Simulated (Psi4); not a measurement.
HS$_{2}$ (SMILES [S]S), doublet (typed; the unrestricted solution is spin-contaminated), geometry from GFN2-xTB, with bond 3-2 at 1.8 times its length.

Input for Psi4:
```
memory 2 GB

molecule mol {
0 2
  S     0.910678   -0.451848   -0.020820
  S    -0.805737    0.486376    0.019108
  H    -2.377706   -1.383512    0.034008
}

set basis cc-pvdz
set reference uhf
set stability_analysis follow
set scf_type pk

energy('scf')
print_variables()
```

What is the computed <S^2> (Psi4 with HF/cc-pVDZ)?

1.682

Estimate the dipole moment that HF/cc-pVDZ returns for this input.

0.11 D

These values belong to the state on which the SCF converged, which isn't shown to be the lowest.
